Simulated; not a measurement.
All-electron atom: the francium ion Fr5+ in [Hg] 6p2 (the NIST ground configuration). All-electron calculation, scalar-relativistic Kohn-Sham, BLYP, spin-polarised, spherical densities, finite nucleus; open shells are filled with parallel spins first (spin-orbit coupling, left out, can overturn this in heavy ions); Fermi nuclear charge, rms radius 5.6951 fm. Program: a radial shooting solver on a logarithmic mesh with Libxc functionals.

Unscreened Slater integrals over Kohn-Sham orbitals (eV). They are taken over the spin-up orbitals. Empty in this configuration: 5f.

integral     value
F0(6p,6p)   12.521
F2(6p,6p)   6.9410
F0(6p,6s)   13.444
G1(6p,6s)   8.6172
F0(6p,5d)   15.062
F2(6p,5d)   5.2951
G1(6p,5d)   1.7752
G3(6p,5d)   1.6550
F0(6p,5p)   15.474
F2(6p,5p)   4.4498
G0(6p,5p)  0.80040
G2(6p,5p)   1.1051
F0(6p,5f)   13.096
F2(6p,5f)   6.5839
G2(6p,5f)   5.2993
G4(6p,5f)   3.8132
F0(6s,6s)   14.745
F0(6s,5d)   17.223
G2(6s,5d)   3.2965
F0(6s,5p)   17.819
G1(6s,5p)   1.5729
F0(6s,5f)   14.355
G3(6s,5f)   5.3310
F0(5d,5d)   23.893
F2(5d,5d)   12.665
F4(5d,5d)   8.5773
F0(5d,5p)   25.982
F2(5d,5p)   13.477
G1(5d,5p)   16.683
G3(5d,5p)   10.481
F0(5d,5f)   17.065
F2(5d,5f)   7.4013
F4(5d,5f)   4.5348
G1(5d,5f)   8.1245
G3(5d,5f)   4.9540
G5(5d,5f)   3.5054
F0(5p,5p)   28.888
F2(5p,5p)   15.609
F0(5p,5f)   17.707
F2(5p,5f)   6.5872
G2(5p,5f)   4.4758
G4(5p,5f)   3.0251
F0(5f,5f)   14.063
F2(5f,5f)   7.0917
F4(5f,5f)   4.6002
F6(5f,5f)   3.3592

Derived for the open shells (J is the average intra-shell exchange parameter used in DFT+U). 6p: J = F2/5 = 1.388 eV.

Run time: the calculation behind this took 0.34 s (wall time) on one thread (processor not recorded).
